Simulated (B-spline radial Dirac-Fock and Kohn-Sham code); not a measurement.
The computed values come from an atomic code on a B-spline grid: ΔSCF Dirac-Fock with Breit, self-energy and vacuum polarisation, finite nucleus, configuration average. Free neutral atoms.

Q: Order these X-ray lines by photon energy, lowest first.
A. No Lβ1
B. At Lγ1
C. Bk Lβ5
D. Np Lγ1
E. Rn Lη
F. Re Lγ4

A: F (12493.9 eV), E (12847.0 eV), B (16245.7 eV), C (19310.9 eV), D (20780.5 eV), A (23225.7 eV).

Q: Order these X-ray lines by photon energy, lowest first.
A. Zr Lβ6
B. Ba Lℓ
C. Fr Mα1
D. Yb Mγ
E. U Mα1
F. Te Lβ4

A: D (1763.8 eV), A (2167.5 eV), C (2745.4 eV), E (3173.6 eV), B (3952.1 eV), F (4072.6 eV).

Q: Order these X-ray lines by photon energy, lowest first.
A. Sr Lβ1
B. Ta Mγ
C. As Lβ3
D. Hg Mζ1
E. Br Lβ4
F. Zn Lβ3

A: F (1109.3 eV), C (1392.5 eV), E (1595.4 eV), D (1714.3 eV), A (1873.8 eV), B (1966.4 eV).
